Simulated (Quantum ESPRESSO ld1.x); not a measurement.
Question: These are the eigenvalues of the occupied orbitals of an atom or ion with whole-number occupations (Ry). All-electron calculation, Dirac Kohn-Sham, PBEsol, spin-unpolarised, spherical densities, point nucleus. Program: ld1.x of Quantum ESPRESSO 7.5.

| orbital | eigenvalue |
|---|---|
| 1s1/2 | -9222.25 |
| 2s1/2 | -1754.09 |
| 2p1/2 | -1693.06 |
| 2p3/2 | -1362.57 |
| 3s1/2 | -457.068 |
| 3p1/2 | -429.436 |
| 3p3/2 | -352.632 |
| 3d3/2 | -309.638 |
| 3d5/2 | -294.356 |
| 4s1/2 | -128.193 |
| 4p1/2 | -115.652 |
| 4p3/2 | -95.2700 |
| 4d3/2 | -75.5381 |
| 4d5/2 | -71.8310 |
| 4f5/2 | -45.8659 |
| 4f7/2 | -44.8711 |
| 5s1/2 | -38.6666 |
| 5p1/2 | -33.6526 |
| 5p3/2 | -28.5273 |
| 5d3/2 | -21.1375 |
| 5d5/2 | -20.3431 |
| 6s1/2 | -15.0027 |
| 6p1/2 | -13.2232 |
| 5f5/2 | -12.0628 |

Which element is it, and in what charge state? The configuration may be excited. Open shells, if any, fill j = l - 1/2 first.

Answer: Z = 95, americium, charge +11: Am11+ in [Hg] 5f2 6p2. The list shows which subshells hold electrons but not how many an open one holds; the 1s level, -4611.1 hartree, gives Z - s = 96.0 by -(Z - s)^2/2, which with screening and relativity narrows Z to a few neighbours, and the depths of the outer levels then fix element, charge and occupations together.

Timing: the run behind this took 0.96 s (wall time) on one thread (processor not recorded).
